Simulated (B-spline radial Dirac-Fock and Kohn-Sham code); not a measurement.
## Form factor and incoherent scattering function of Ba¹⁴⁺

System: Ba¹⁴⁺ in the configuration [Kr] 4d6.

The computed values come from a radial finite-basis atomic code: relativistic Hartree-Fock (Dirac-Fock) wave functions, averaged over the configuration. f₀ is the Fourier transform of the spherical electron density, S the Waller-Hartree incoherent function, and s = sin θ/λ.

```tsv
s (Å⁻¹)	f₀	S
0	42.000	0.000
0.05	41.826	0.155
0.06	41.751	0.223
0.08	41.558	0.393
0.1	41.314	0.609
0.13	40.853	1.011
0.16	40.285	1.498
0.2	39.378	2.259
0.25	38.039	3.348
0.32	35.877	5.024
0.4	33.176	7.009
0.5	29.762	9.417
0.62	26.012	12.088
0.78	22.014	15.274
0.98	18.559	18.678
1.23	15.643	22.025
1.55	12.650	25.213
1.94	9.549	28.205
2.43	6.941	31.094
3.05	5.361	33.743
3.83	4.372	36.043
4.8	3.346	37.912
6.02	2.313	39.287
```

f₀ starts at the number of electrons, 42, and has fallen to half at s ≈ 0.84 Å⁻¹. The sum of ⟨r²⟩ over the electrons is 9.455 bohr².
